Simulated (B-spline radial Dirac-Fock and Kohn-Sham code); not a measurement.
What relativity does to the binding energies of Pu³⁷⁺

System: plutonium as Pu³⁷⁺ in the configuration [Kr] 4d10 4f11.

Both columns are ΔSCF binding energies of the configuration average from a radial atomic solver: non-relativistic Hartree-Fock with a point nucleus, and Dirac-Fock with a finite nucleus and the Coulomb interaction alone, averaged over the two j levels with weights 2j+1.

| shell | Hartree-Fock (eV) | Dirac-Fock (eV) | shift (eV) | shift (%) |
| --- | --- | --- | --- | --- |
| 1s | 106965.8 | 123922.3 | +16956.42 | +15.85 |
| 2s | 19834.4 | 24552.1 | +4717.71 | +23.79 |
| 2p | 19221.4 | 20867.4 | +1646.00 | +8.56 |
| 3s | 6018.2 | 7259.3 | +1241.06 | +20.62 |
| 3p | 5719.3 | 6210.6 | +491.30 | +8.59 |
| 3d | 5169.1 | 5161.7 | -7.44 | -0.14 |
| 4s | 2416.6 | 2788.6 | +371.95 | +15.39 |
| 4p | 2275.6 | 2427.2 | +151.66 | +6.66 |
| 4d | 2015.5 | 2024.7 | +9.23 | +0.46 |
| 4f | 1667.2 | 1643.6 | -23.64 | -1.42 |

Relativity binds 1s, 2s, 2p, 3s, 3p, 4s, 4p, 4d more strongly, among those listed most of all 2s in relative terms, and 3d, 4f more weakly, because the contracted s and p shells screen the nucleus better.

Values without a named source are computed, but for edge energies of neutral atoms, which are taken from tables.
